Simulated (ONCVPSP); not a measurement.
**How hard is this americium ONCV potential?**

ONCVPSP 4.0.1 input, shortened (lines: element, Z, core and valence counts, functional; n l f; lmax; l rc ep ncon nbas qcut; lloc lpopt rc5 dvloc0; l nproj debl; icmod fcfact rcfact), PBE, scalar-relativistic:

```
  Am 95.00   14    4        4      upf
    1    0    2.00
    2    0    2.00
    2    1    6.00
    3    0    2.00
    3    1    6.00
    3    2   10.00
    4    0    2.00
    4    1    6.00
    4    2   10.00
    4    3   14.00
    5    0    2.00
    5    1    6.00
    5    2   10.00
    6    0    2.00
    5    3    7.00
    6    1    6.00
    7    0    1.00
    7    1    1.00
    3
    0    3.45    0.00    4    9    1.70
    1    3.35    0.00    5    9    3.60
    2    2.95    0.10    5   10    3.80
    3    1.65    0.00    3    8    8.70
    4    5    1.15    6.00
    0    1    2.20
    1    3    1.40
    2    2    1.00
    3    2    3.60
    3    4.75    1.55
```

In the d channel the program set the typed energies aside and used 0.050, 1.050 Ha.

**Question.** For each optimised wave give the share of its norm inside rc, the residual kinetic energy above qcut (Ha) and the cutoffs (Ha) for errors of 10, 1, 0.1 and 0.01 mHa per electron.

**Answer.**

```
         wave  norm inside rc  residual KE  10 mHa  1 mHa  0.1 mHa  0.01 mHa
           7s           0.392      2.7e-03     0.9    2.9     16.9      20.4
           6p           0.985      3.9e-05     4.0    5.1      6.1      12.0
           7p           0.076      3.5e-06     2.6    4.0      5.1       6.1
p projector 3           0.192      1.4e-04     4.1    5.4      7.7      20.4
d projector 1           0.096      4.2e-06     2.7    4.4      5.7       7.0
d projector 2           0.153      6.6e-05     4.5    5.9      7.1      10.8
           5f           0.754      1.2e-04    29.5   34.0     40.0     138.4
f projector 2           0.143      9.7e-04    32.4   38.4    115.0     176.7
```

The occupied waves need 34 Ha and 40 Ha for 1 and 0.1 mHa. Note: ghosts flagged at negative energy: s at -263.0 eV, s at -41.1 eV; GHOST(+) flagged for p at 71.1 eV, d at 112.4 eV. A true bound ghost makes a file unfit for plane-wave use.

Cost: the ONCVPSP run behind this took 9.2 s of wall time on one thread (processor not recorded).
